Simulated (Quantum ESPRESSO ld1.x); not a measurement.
Results of a calculation; reference values are marked as such.
The mean radii <r> (bohr) of the occupied orbitals of an atom or ion are listed with their occupations. Code: ld1.x of Quantum ESPRESSO 7.5. Model: non-relativistic Kohn-Sham, LDA (Slater exchange, VWN5 correlation), spin-unpolarised, spherical densities, point nucleus.

orbital  occ.      <r>
1s          2  0.01740
2s          2  0.07297
2p          6  0.06156
3s          2   0.1826
3p          6   0.1734
3d         10   0.1506
4s          2   0.3941
4p          6   0.3948
4d         10   0.3940
4f         14   0.3883
5s          2   0.8246
5p          6   0.8626
5d          8   0.9618

Name the element and its charge.

Answer. Z = 87, francium, charge +11: Fr11+ in [Xe] 4f14 5d8. The 1s radius gives Z: for a bare nucleus <r> = 1.5/Z, 0.01724 bohr for Z = 87, and screening makes it slightly larger (0.01740 here). The occupations add up to 76, and the charge is Z minus that.

Cost: the run behind this took 1 s of wall time on one thread (processor not recorded).
